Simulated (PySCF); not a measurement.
Choosing a molecule for a target property.

Species are written as SMILES; each is one conformer at its optimised geometry, gas phase, non-relativistic unless stated. Electronic properties by PySCF.

The conformers computed, where there is a choice (atom-mapped SMILES and torsion angles):
- `[CH2:1]=[CH:2][SiH2:3][SiH3:4]`: C1–C2–Si3–Si4 -5°
- `[F:1][C:2]([F:3])([F:4])[C@H:5]1[C:6]=[CH:7][CH2:8]1`: F1–C2–C5–C6 -167°

Question: Wanted: dipole moment above 1 D (PBE0-D3(BJ)/def2-SVP) and smallest rotational constant below 3 GHz (PBE0-D3(BJ)/def2-SVP), at PBE0-D3(BJ)/def2-SVP geometries. Which candidate meets both?
A. `FC(F)([C@H]1[C]=CC1)F` [radical]
B. `C=C[SiH2][SiH3]`
C. `[C@@H]1(C)[CH]C1` [radical]
D. `C#CBF`

Answer: A. Computed values:
| species | dipole moment | smallest rotational constant |
| --- | --- | --- |
| [C@@H]1(C)[CH]C1 [radical] | 0.55 D | 5.683 GHz |
| C=C[SiH2][SiH3] | 0.82 D | 1.926 GHz |
| C#CBF | 1.54 D | 3.928 GHz |
| FC(F)([C@H]1[C]=CC1)F [radical] | 2.52 D | 1.517 GHz |

Timing: 4 timed runs behind this (PBE0-D3(BJ)/def2-SVP geometry optimisation; inputs of 6 to 12 atoms) needed 7.9 s to 2.2 min of wall time each, on one thread of Intel Xeon Platinum 8559C (where recorded). Some hosts were shared, so the times are rough.
